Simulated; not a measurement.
`C[C]([GeH3])=[Se]` → `CC=[Se]` + `[GeH2]`  (germylene formation by 1,1-elimination)

Gas-phase electronic energies from the program, PBE0-D4/def2-TZVP geometries. CCSD(T)/CBS is the MP2 limit (def2-TZVPP, def2-QZVPP) plus CCSD(T) − MP2 in def2-TZVPP, frozen cores. DFT in def2-TZVPP. For Ge, Se outer-core shells are correlated without core-valence functions, which leaves a few kJ/mol of doubt a bond. Scalar relativity is left out up to krypton.

`C[C]([GeH3])=[Se]`:

```xyz
10

C    -0.876   -0.873    0.787
C     0.088    0.254    0.676
Ge    0.767    0.671   -1.122
Se    0.626    1.196    2.063
H    -1.201   -1.039    1.814
H    -0.424   -1.793    0.396
H    -1.752   -0.680    0.155
H     1.737    1.850   -1.052
H    -0.432    0.997   -2.034
H     1.466   -0.583   -1.684
```

`CC=[Se]`:

Z-matrix (Å, degrees):
```
C
C 1 1.478
H 1 1.097 2 109.8
H 1 1.097 2 109.8 3 115.9
H 1 1.089 2 112.1 3 -122.0
Se 2 1.752 1 126.4 3 122.0
H 2 1.090 1 115.4 3 -58.0
```

`[GeH2]`:

Cartesian coordinates in Å:
```
Ge 0.232 -0.573 0.420
H 0.001 -0.349 -1.142
H -0.232 0.922 0.722
```

```json
{"species": "`C[C]([GeH3])=[Se]`", "PBE-D4 energy (Eh)": "-4557.58897"}
{"species": "`CC=[Se]`", "PBE-D4 energy (Eh)": "-2479.70711"}
{"species": "`[GeH2]`", "PBE-D4 energy (Eh)": "-2077.82315"}
```

Task: Work out ΔE.

Result: ΔE = (-2479.70711) + (-2077.82315) − (-4557.58897) = 0.05871 Eh = +154.1 kJ/mol. CCSD(T)/CBS gives +159.5 kJ/mol.

Largest T1 diagnostic among the species: 0.016.

Leaving LDA and LC-ωPBE aside and taking each functional with its dispersion term where it has one, the values, not all of them listed here, spread over 44.9 kJ/mol, from BLYP-D4 to PBE-QIDH. LDA lies +46.7 kJ/mol from PBE without D4. From PBE to PBE0 (25 % exact exchange), in def2-TZVPP and without D4, ΔE moves by +8.3 kJ/mol.

Wall-clock times of runs on species here (3 to 10 atoms): PBE-D4/def2-TZVPP single point (3 runs), 0.6 to 4.9 s each on 2 threads; CCSD(T)/def2-QZVPP single point, 6.5 s on 2 threads; CCSD(T)/def2-TZVPP single point (3 runs), 1.2 s to 1.7 min each on 2 threads, plus one NVIDIA H100 GPU for one of the runs; PBE0-D4/def2-TZVP vibrational analysis (3 runs), 3 s to 5 min each on 2 threads, plus one NVIDIA H100 GPU for one of the runs. They ran on AMD EPYC or AMD EPYC 7R13 (where recorded). Some hosts and some GPUs were shared, so the times are rough. The program was a development build.
